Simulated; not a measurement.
Vertical ionisation energy (eV) of eight silicon and germanium compounds: PBE beside PBE0, computed with an electronic-structure code for isolated molecules in the bases named; differences from unrounded values. The eight are the first of their class met in an unordered collection, after screening for sound electronic states; none was chosen by its value. Functionals give these values as differences of separate SCF runs (ΔSCF), EOM-CCSD as a root; each molecule has one DFT geometry for both levels.

```tsv
molecule	basis	PBE0
CH₂ClFO₂Si, SMILES O=CO[Si@@H](F)Cl	def2-SVPD	11.18
CH6BClOSi, SMILES ClB(O[SiH3])C	def2-SVPD	10.78
disilanyl(ethenyl)silane (C₂H₁₀Si₃), SMILES C=C[SiH2][SiH2][SiH3]	def2-SVPD	9.20
chloro(silyloxy)silane (ClH5OSi2), SMILES Cl[SiH2]O[SiH3]	def2-SVPD	10.68
Si(Cl)2(F)(SiH3) (Cl₂FH₃Si₂), SMILES F[Si]([SiH3])(Cl)Cl	def2-SVPD	10.85
chloro(disilanyl)silane (ClH7Si3), SMILES [SiH2]([SiH3])[SiH2]Cl	def2-SVPD	9.82
BrH3SeSi, SMILES [SiH3][Se]Br	def2-SVPD	9.07
C2H7FOSi2, SMILES [SiH3]C(=O)[Si@H](C)F	def2-SVPD	8.63
```

Task: Estimate the PBE values and say how PBE differs from PBE0 over the set. (The exact figures need the calculation; the answer reports its results.)

Result: 
```json
[
 {"molecule": "CH₂ClFO₂Si, SMILES O=CO[Si@@H](F)Cl", "PBE": "10.67", "difference": "-0.51"},
 {"molecule": "CH6BClOSi, SMILES ClB(O[SiH3])C", "PBE": "10.22", "difference": "-0.56"},
 {"molecule": "disilanyl(ethenyl)silane (C₂H₁₀Si₃), SMILES C=C[SiH2][SiH2][SiH3]", "PBE": "8.95", "difference": "-0.25"},
 {"molecule": "chloro(silyloxy)silane (ClH5OSi2), SMILES Cl[SiH2]O[SiH3]", "PBE": "10.11", "difference": "-0.58"},
 {"molecule": "Si(Cl)2(F)(SiH3) (Cl₂FH₃Si₂), SMILES F[Si]([SiH3])(Cl)Cl", "PBE": "10.46", "difference": "-0.40"},
 {"molecule": "chloro(disilanyl)silane (ClH7Si3), SMILES [SiH2]([SiH3])[SiH2]Cl", "PBE": "9.52", "difference": "-0.31"},
 {"molecule": "BrH3SeSi, SMILES [SiH3][Se]Br", "PBE": "8.83", "difference": "-0.24"},
 {"molecule": "C2H7FOSi2, SMILES [SiH3]C(=O)[Si@H](C)F", "PBE": "8.41", "difference": "-0.22"}
]
```
PBE lies below PBE0 in 8 and above it in 0 of the eight; the mean signed difference is -0.38 and the largest -0.58 eV.
